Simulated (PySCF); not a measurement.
# Computed properties of Ga2(mu-NH2)2(H)4 (Ga2H8N2), SMILES [GaH2][NH2].[GaH2][NH2] (of the two monomers; the molecule is their bridged dimer), neutral, multiplicity 1

Ga2(mu-NH2)2(H)4 (Ga2H8N2), SMILES [NH2][GaH2].[NH2][GaH2] (of the two monomers; the molecule is their bridged dimer), neutral, multiplicity 1. Geometry: TPSSh-D3(BJ)/def2-SVP. The isomer is the one that the SMILES or the coordinates give; other isomers of the formula were not compared. The values are those of a single conformer. All values are computed for the isolated molecule unless a solvent is named; none is compared with measurement here.

**Structure.** The optimised structure has D2h symmetry. All 30 harmonic modes at TPSSh-D3(BJ)/def2-SVP (PySCF) are real, so it is a minimum.

**Vibrations.** The strongest infrared lines (harmonic, unscaled, degenerate partners summed) lie at 1972 cm⁻¹ (549 km/mol, H 98 %), 701 cm⁻¹ (345 km/mol, H 95 %), 856 cm⁻¹ (304 km/mol, H 80 %, N 20 %). The softest mode is at 77 cm⁻¹ and the zero-point energy is 52.1 kcal/mol.

**Electronic structure.** HF/def2-TZVP (PySCF) places the frontier levels at -11.07 and 2.43 eV, a gap of 13.50 eV, and gives a dipole moment of 0.00 D and a mean polarisability of 66.8 bohr³.

**Excitations.** TDA-M06-2X/def2-SVPD (PySCF) has S1 at 6.76 eV (183 nm, f = 0.000, dark); the most intense of the 10 singlets computed lies at 7.27 eV (f = 0.20). T1 (TDA) is at 6.51 eV, 0.25 eV under S1. No vertical singlet excitation falls in the visible range (under 3.1 eV).

**NMR.** GIAO shifts at HF/pcSseg-1 (PySCF) (non-relativistic, atoms alike by connectivity averaged): ¹H from 1.1 to 4.3 ppm against TMS.
